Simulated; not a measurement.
# Molecular dynamics of H₆O₂Si₂Te

Input:

```yaml
crystal:
  periodic: [false, false, false]
  atoms:
    - { symbol: O, position_ang: [-0.947213, 1.471145, 0.265033] }
    - { symbol: Si, position_ang: [-0.179433, 0.621866, -1.16945] }
    - { symbol: O, position_ang: [-1.211152, -0.608452, -1.645667] }
    - { symbol: Si, position_ang: [1.413077, -0.565008, 0.099054] }
    - { symbol: Te, position_ang: [0.328435, -0.76724, 2.377608] }
    - { symbol: H, position_ang: [-0.624103, 1.168878, 1.184402] }
    - { symbol: H, position_ang: [-0.348633, 2.182437, -0.618984] }
    - { symbol: H, position_ang: [-1.936811, -0.320843, -2.230892] }
    - { symbol: H, position_ang: [2.608166, 0.2971, 0.429135] }
    - { symbol: H, position_ang: [1.910624, -1.905277, -0.378167] }
    - { symbol: H, position_ang: [-0.947459, -1.631606, 1.708524] }
basis:
  gaussian: { orbitals: def2-SVP }
hamiltonian:
  xc: lda
md:
  timestep: 0.5
  n_steps: 200
  ensemble: nve
  temperature: 100.0
  initial_velocities: maxwell_boltzmann
  seed: 9037
```

Command:

```bash
$ dft run input.yaml --threads 2 --pin off --max-ram 3072MiB --backend cpu --events-out ev --progress --plain --runs-dir out
```

It starts at the highest image of a converged band. Of that band: Neighbouring images differ by up to 1.6 eV, so the band resolves the path poorly. A vibrational analysis at the climbing image gives one clearly imaginary mode, 1300i cm⁻¹: a first-order saddle point.

Output, in part (one step line in 3, the closing report, with atoms numbered from 0):

```
md step     0: t =     0.00 fs  T =   100.0 K  F+E_penalty+E_count = -27128.18795440 eV  E_kin = 0.116334 eV  conserved = -27128.07162040 eV  (30 SCF iters)
md step     3: t =     1.50 fs  T =    83.4 K  F+E_penalty+E_count = -27128.16829794 eV  E_kin = 0.096968 eV  conserved = -27128.07132978 eV  (31 SCF iters)
md step     6: t =     3.00 fs  T =    60.7 K  F+E_penalty+E_count = -27128.14162561 eV  E_kin = 0.070567 eV  conserved = -27128.07105859 eV  (31 SCF iters)
md step     9: t =     4.50 fs  T =    61.3 K  F+E_penalty+E_count = -27128.14248796 eV  E_kin = 0.071308 eV  conserved = -27128.07117954 eV  (31 SCF iters)
md step    12: t =     6.00 fs  T =    74.2 K  F+E_penalty+E_count = -27128.15768764 eV  E_kin = 0.086305 eV  conserved = -27128.07138271 eV  (31 SCF iters)
md step    15: t =     7.50 fs  T =    79.5 K  F+E_penalty+E_count = -27128.16372808 eV  E_kin = 0.092450 eV  conserved = -27128.07127773 eV  (31 SCF iters)
md step    18: t =     9.00 fs  T =    88.5 K  F+E_penalty+E_count = -27128.17396878 eV  E_kin = 0.102898 eV  conserved = -27128.07107059 eV  (31 SCF iters)
md step    21: t =    10.50 fs  T =   122.6 K  F+E_penalty+E_count = -27128.21372790 eV  E_kin = 0.142676 eV  conserved = -27128.07105142 eV  (31 SCF iters)
md step    24: t =    12.00 fs  T =   190.6 K  F+E_penalty+E_count = -27128.29249544 eV  E_kin = 0.221695 eV  conserved = -27128.07080088 eV  (32 SCF iters)
md step    27: t =    13.50 fs  T =   321.8 K  F+E_penalty+E_count = -27128.44484439 eV  E_kin = 0.374356 eV  conserved = -27128.07048882 eV  (30 SCF iters)
md step    30: t =    15.00 fs  T =   553.5 K  F+E_penalty+E_count = -27128.71447779 eV  E_kin = 0.643871 eV  conserved = -27128.07060716 eV  (30 SCF iters)
md step    33: t =    16.50 fs  T =   876.3 K  F+E_penalty+E_count = -27129.09088723 eV  E_kin = 1.019456 eV  conserved = -27128.07143125 eV  (30 SCF iters)
md step    36: t =    18.00 fs  T =  1221.1 K  F+E_penalty+E_count = -27129.49248806 eV  E_kin = 1.420497 eV  conserved = -27128.07199134 eV  (29 SCF iters)
md step    39: t =    19.50 fs  T =  1542.7 K  F+E_penalty+E_count = -27129.86740869 eV  E_kin = 1.794628 eV  conserved = -27128.07278080 eV  (30 SCF iters)
md step    42: t =    21.00 fs  T =  1773.2 K  F+E_penalty+E_count = -27130.13662681 eV  E_kin = 2.062799 eV  conserved = -27128.07382827 eV  (30 SCF iters)
md step    45: t =    22.50 fs  T =  1826.1 K  F+E_penalty+E_count = -27130.19780943 eV  E_kin = 2.124367 eV  conserved = -27128.07344272 eV  (30 SCF iters)
md step    48: t =    24.00 fs  T =  1739.1 K  F+E_penalty+E_count = -27130.09597757 eV  E_kin = 2.023209 eV  conserved = -27128.07276829 eV  (30 SCF iters)
md step    51: t =    25.50 fs  T =  1584.6 K  F+E_penalty+E_count = -27129.91612490 eV  E_kin = 1.843483 eV  conserved = -27128.07264194 eV  (29 SCF iters)
md step    54: t =    27.00 fs  T =  1382.9 K  F+E_penalty+E_count = -27129.68114729 eV  E_kin = 1.608788 eV  conserved = -27128.07235941 eV  (29 SCF iters)
md step    57: t =    28.50 fs  T =  1171.4 K  F+E_penalty+E_count = -27129.43430140 eV  E_kin = 1.362717 eV  conserved = -27128.07158467 eV  (29 SCF iters)
md step    60: t =    30.00 fs  T =  1021.4 K  F+E_penalty+E_count = -27129.26011797 eV  E_kin = 1.188270 eV  conserved = -27128.07184763 eV  (29 SCF iters)
md step    63: t =    31.50 fs  T =   912.2 K  F+E_penalty+E_count = -27129.13341376 eV  E_kin = 1.061207 eV  conserved = -27128.07220687 eV  (29 SCF iters)
md step    66: t =    33.00 fs  T =   799.5 K  F+E_penalty+E_count = -27129.00247725 eV  E_kin = 0.930033 eV  conserved = -27128.07244472 eV  (29 SCF iters)
md step    69: t =    34.50 fs  T =   651.2 K  F+E_penalty+E_count = -27128.83071542 eV  E_kin = 0.757595 eV  conserved = -27128.07312030 eV  (29 SCF iters)
md step    72: t =    36.00 fs  T =   430.3 K  F+E_penalty+E_count = -27128.57261402 eV  E_kin = 0.500611 eV  conserved = -27128.07200283 eV  (30 SCF iters)
md step    75: t =    37.50 fs  T =   303.0 K  F+E_penalty+E_count = -27128.42165972 eV  E_kin = 0.352518 eV  conserved = -27128.06914202 eV  (30 SCF iters)
md step    78: t =    39.00 fs  T =   541.0 K  F+E_penalty+E_count = -27128.70043772 eV  E_kin = 0.629327 eV  conserved = -27128.07111061 eV  (29 SCF iters)
md step    81: t =    40.50 fs  T =   952.1 K  F+E_penalty+E_count = -27129.18175331 eV  E_kin = 1.107572 eV  conserved = -27128.07418164 eV  (29 SCF iters)
md step    84: t =    42.00 fs  T =  1194.1 K  F+E_penalty+E_count = -27129.46312734 eV  E_kin = 1.389099 eV  conserved = -27128.07402883 eV  (29 SCF iters)
md step    87: t =    43.50 fs  T =  1234.6 K  F+E_penalty+E_count = -27129.50899483 eV  E_kin = 1.436202 eV  conserved = -27128.07279258 eV  (30 SCF iters)
md step    90: t =    45.00 fs  T =  1193.5 K  F+E_penalty+E_count = -27129.46041380 eV  E_kin = 1.388495 eV  conserved = -27128.07191893 eV  (30 SCF iters)
md step    93: t =    46.50 fs  T =  1166.3 K  F+E_penalty+E_count = -27129.42851710 eV  E_kin = 1.356790 eV  conserved = -27128.07172674 eV  (29 SCF iters)
md step    96: t =    48.00 fs  T =  1175.4 K  F+E_penalty+E_count = -27129.43929071 eV  E_kin = 1.367411 eV  conserved = -27128.07187998 eV  (31 SCF iters)
md step    99: t =    49.50 fs  T =  1213.7 K  F+E_penalty+E_count = -27129.48344872 eV  E_kin = 1.411994 eV  conserved = -27128.07145475 eV  (30 SCF iters)
md step   102: t =    51.00 fs  T =  1318.9 K  F+E_penalty+E_count = -27129.60601573 eV  E_kin = 1.534361 eV  conserved = -27128.07165447 eV  (29 SCF iters)
md step   105: t =    52.50 fs  T =  1468.8 K  F+E_penalty+E_count = -27129.78142921 eV  E_kin = 1.708767 eV  conserved = -27128.07266230 eV  (29 SCF iters)
md step   108: t =    54.00 fs  T =  1563.3 K  F+E_penalty+E_count = -27129.89198728 eV  E_kin = 1.818596 eV  conserved = -27128.07339159 eV  (30 SCF iters)
md step   111: t =    55.50 fs  T =  1517.3 K  F+E_penalty+E_count = -27129.83930734 eV  E_kin = 1.765107 eV  conserved = -27128.07420012 eV  (29 SCF iters)
md step   114: t =    57.00 fs  T =  1255.9 K  F+E_penalty+E_count = -27129.53448688 eV  E_kin = 1.461006 eV  conserved = -27128.07348090 eV  (29 SCF iters)
md step   117: t =    58.50 fs  T =   868.7 K  F+E_penalty+E_count = -27129.08125046 eV  E_kin = 1.010601 eV  conserved = -27128.07064921 eV  (29 SCF iters)
md step   120: t =    60.00 fs  T =   628.6 K  F+E_penalty+E_count = -27128.80184938 eV  E_kin = 0.731265 eV  conserved = -27128.07058451 eV  (29 SCF iters)
md step   123: t =    61.50 fs  T =   558.3 K  F+E_penalty+E_count = -27128.72165679 eV  E_kin = 0.649547 eV  conserved = -27128.07211000 eV  (29 SCF iters)
md step   126: t =    63.00 fs  T =   508.4 K  F+E_penalty+E_count = -27128.66309541 eV  E_kin = 0.591492 eV  conserved = -27128.07160292 eV  (30 SCF iters)
md step   129: t =    64.50 fs  T =   505.6 K  F+E_penalty+E_count = -27128.65916653 eV  E_kin = 0.588240 eV  conserved = -27128.07092697 eV  (30 SCF iters)
md step   132: t =    66.00 fs  T =   614.7 K  F+E_penalty+E_count = -27128.78646507 eV  E_kin = 0.715158 eV  conserved = -27128.07130727 eV  (29 SCF iters)
md step   135: t =    67.50 fs  T =   804.2 K  F+E_penalty+E_count = -27129.00708809 eV  E_kin = 0.935555 eV  conserved = -27128.07153275 eV  (29 SCF iters)
md step   138: t =    69.00 fs  T =  1058.1 K  F+E_penalty+E_count = -27129.30233161 eV  E_kin = 1.230974 eV  conserved = -27128.07135798 eV  (29 SCF iters)
md step   141: t =    70.50 fs  T =  1374.1 K  F+E_penalty+E_count = -27129.67134706 eV  E_kin = 1.598601 eV  conserved = -27128.07274652 eV  (29 SCF iters)
md step   144: t =    72.00 fs  T =  1632.2 K  F+E_penalty+E_count = -27129.97182634 eV  E_kin = 1.898854 eV  conserved = -27128.07297244 eV  (29 SCF iters)
md step   147: t =    73.50 fs  T =  1799.7 K  F+E_penalty+E_count = -27130.16656911 eV  E_kin = 2.093695 eV  conserved = -27128.07287362 eV  (30 SCF iters)
md step   150: t =    75.00 fs  T =  1879.2 K  F+E_penalty+E_count = -27130.25958441 eV  E_kin = 2.186142 eV  conserved = -27128.07344233 eV  (29 SCF iters)
md step   153: t =    76.50 fs  T =  1807.0 K  F+E_penalty+E_count = -27130.17540759 eV  E_kin = 2.102163 eV  conserved = -27128.07324429 eV  (29 SCF iters)
md step   156: t =    78.00 fs  T =  1593.5 K  F+E_penalty+E_count = -27129.92579480 eV  E_kin = 1.853785 eV  conserved = -27128.07200976 eV  (29 SCF iters)
md step   159: t =    79.50 fs  T =  1339.3 K  F+E_penalty+E_count = -27129.63010498 eV  E_kin = 1.558013 eV  conserved = -27128.07209208 eV  (29 SCF iters)
md step   162: t =    81.00 fs  T =  1058.4 K  F+E_penalty+E_count = -27129.30300124 eV  E_kin = 1.231324 eV  conserved = -27128.07167731 eV  (29 SCF iters)
md step   165: t =    82.50 fs  T =   798.2 K  F+E_penalty+E_count = -27128.99959842 eV  E_kin = 0.928572 eV  conserved = -27128.07102654 eV  (29 SCF iters)
md step   168: t =    84.00 fs  T =   628.7 K  F+E_penalty+E_count = -27128.80256019 eV  E_kin = 0.731442 eV  conserved = -27128.07111857 eV  (29 SCF iters)
md step   171: t =    85.50 fs  T =   542.3 K  F+E_penalty+E_count = -27128.70236448 eV  E_kin = 0.630876 eV  conserved = -27128.07148828 eV  (30 SCF iters)
md step   174: t =    87.00 fs  T =   502.1 K  F+E_penalty+E_count = -27128.65525648 eV  E_kin = 0.584073 eV  conserved = -27128.07118391 eV  (30 SCF iters)
md step   177: t =    88.50 fs  T =   535.0 K  F+E_penalty+E_count = -27128.69338774 eV  E_kin = 0.622342 eV  conserved = -27128.07104569 eV  (30 SCF iters)
md step   180: t =    90.00 fs  T =   649.2 K  F+E_penalty+E_count = -27128.82687526 eV  E_kin = 0.755219 eV  conserved = -27128.07165650 eV  (31 SCF iters)
md step   183: t =    91.50 fs  T =   791.6 K  F+E_penalty+E_count = -27128.99227414 eV  E_kin = 0.920874 eV  conserved = -27128.07139984 eV  (29 SCF iters)
md step   186: t =    93.00 fs  T =   977.1 K  F+E_penalty+E_count = -27129.20806953 eV  E_kin = 1.136753 eV  conserved = -27128.07131659 eV  (30 SCF iters)
md step   189: t =    94.50 fs  T =  1211.5 K  F+E_penalty+E_count = -27129.48143663 eV  E_kin = 1.409363 eV  conserved = -27128.07207351 eV  (29 SCF iters)
md step   192: t =    96.00 fs  T =  1418.9 K  F+E_penalty+E_count = -27129.72360002 eV  E_kin = 1.650673 eV  conserved = -27128.07292675 eV  (29 SCF iters)
md step   195: t =    97.50 fs  T =  1517.1 K  F+E_penalty+E_count = -27129.83760775 eV  E_kin = 1.764906 eV  conserved = -27128.07270170 eV  (30 SCF iters)
md step   198: t =    99.00 fs  T =  1524.7 K  F+E_penalty+E_count = -27129.84604218 eV  E_kin = 1.773775 eV  conserved = -27128.07226692 eV  (30 SCF iters)
md step   200: t =   100.00 fs  T =  1505.4 K  F+E_penalty+E_count = -27129.82364693 eV  E_kin = 1.751268 eV  conserved = -27128.07237912 eV  (31 SCF iters)
Total energy: -27129.82368415 eV, -997.0026311374 hartree
Atom 0 at    -0.910496     1.649583     0.032441 Å, force     0.950160    -0.401003    -1.036451 eV/Å
Atom 1 at    -0.180641     0.599802    -1.116858 Å, force    -0.874205     1.333038     0.767765 eV/Å
Atom 2 at    -1.390967    -0.551892    -1.382646 Å, force     1.445426     0.162678    -0.331393 eV/Å
Atom 3 at     1.501438    -0.458280     0.173815 Å, force    -0.135523    -0.341456    -0.166403 eV/Å
Atom 4 at     0.322062    -0.810643     2.354787 Å, force     0.186892     0.144469     0.257268 eV/Å
Atom 5 at    -0.830657     1.294315     0.953090 Å, force     0.046468    -0.085479    -0.182480 eV/Å
Atom 6 at     0.641959     1.595891    -2.270177 Å, force    -1.607298    -1.426199     1.150234 eV/Å
Atom 7 at    -2.341481    -0.680748    -1.573151 Å, force     0.528009     0.626153    -0.030293 eV/Å
Atom 8 at     2.688980     0.314088     0.703723 Å, force    -0.114855     0.213458    -0.308046 eV/Å
Atom 9 at     2.046722    -1.742501    -0.412691 Å, force    -0.027833     0.012455     0.089541 eV/Å
Atom 10 at    -0.894079    -1.584951     1.550781 Å, force    -0.397242    -0.238113    -0.209742 eV/Å
Dipole moment:    -0.191769    -0.224793    -0.164902 e Å
```

The run went to its last step. The conserved energy stayed within 0.26 meV per atom of its start (net change -0.069 meV per atom), so the integration is sound. The system heated up, since it started high on the potential surface and ran downhill. A run of 0.1 ps of so small a system gives no equilibrium averages. The orbitals stay closed-shell, which can raise the energy where a bond breaks towards radicals; this wasn't checked here.

The step under study would form O1–H7 and break Si2–H7. These pairs go: O1–H7 1.28 → 2.78 Å, Si2–H7 1.66 → 1.73 Å. In the last frame they stand as before the step (other bonds may differ from the relaxed reactants and products). These pairs come and go: their bonding changes 6 times, last at 70 of 100 fs, so the outcome isn't settled. It ends as one piece, H6O2Si2Te. Pairs count as bonded within 1.25 times the sum of covalent radii (0.12 Å more for H–H).

Last frame:

```xyz
11
Properties=species:S:1:pos:R:3
O -0.910 1.650 0.032
Si -0.181 0.600 -1.117
O -1.391 -0.552 -1.383
Si 1.501 -0.458 0.174
Te 0.322 -0.811 2.355
H -0.831 1.294 0.953
H 0.642 1.596 -2.270
H -2.341 -0.681 -1.573
H 2.689 0.314 0.704
H 2.047 -1.742 -0.413
H -0.894 -1.585 1.551
```

The run took 5.4 min on 2 threads of Arm Neoverse V1 (shared host), peak memory 0.17 GiB.
